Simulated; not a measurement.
# MP2, SCS-MP2 and SOS-MP2 from spin components

System: disilane (H6Si2), singlet, geometry from GFN2-xTB. Level: MP2/def2-TZVP. Sums are taken with unrounded values, so a last digit can differ.

Input for the program:
Input:
```yaml
crystal:
  periodic: [false, false, false]
  atoms:
    - {symbol: Si, position_ang: [0.01521338, -0.00610543, 1.15250795]}
    - {symbol: Si, position_ang: [-0.01521338, 0.00610543, -1.15250795]}
    - {symbol: H, position_ang: [0.04345603, 1.34492936, 1.72063452]}
    - {symbol: H, position_ang: [-1.16031370, -0.66812016, 1.72586040]}
    - {symbol: H, position_ang: [1.18472289, -0.70404486, 1.69471504]}
    - {symbol: H, position_ang: [-0.01416071, -1.34506118, -1.72102192]}
    - {symbol: H, position_ang: [-1.19948647, 0.67873842, -1.69465422]}
    - {symbol: H, position_ang: [1.14578197, 0.69355841, -1.72553382]}
basis:
  gaussian:
    orbitals: def2-TZVP
magnetization: {spin_polarized: false}
correlation: {method: mp2}
```

It gave an SCF energy of -581.362460 Eh, a same-spin correlation energy of -0.032925 Eh and an opposite-spin one of -0.212328 Eh.

### Question
Work out the MP2, SCS-MP2 (6/5 and 1/3) and SOS-MP2 (1.3 and 0) correlation and total energies.

### Answer
MP2: -0.212328 + (-0.032925) = -0.245253 Eh, total -581.607714 Eh, as the program printed. SCS-MP2: 1.2 × (-0.212328) + (-0.032925)/3 = -0.265769 Eh, total -581.628229 Eh. SOS-MP2: 1.3 × (-0.212328) = -0.276026 Eh, total -581.638487 Eh. Opposite spins carry 87 % of the MP2 correlation; same-spin pairs are already kept apart by exchange.
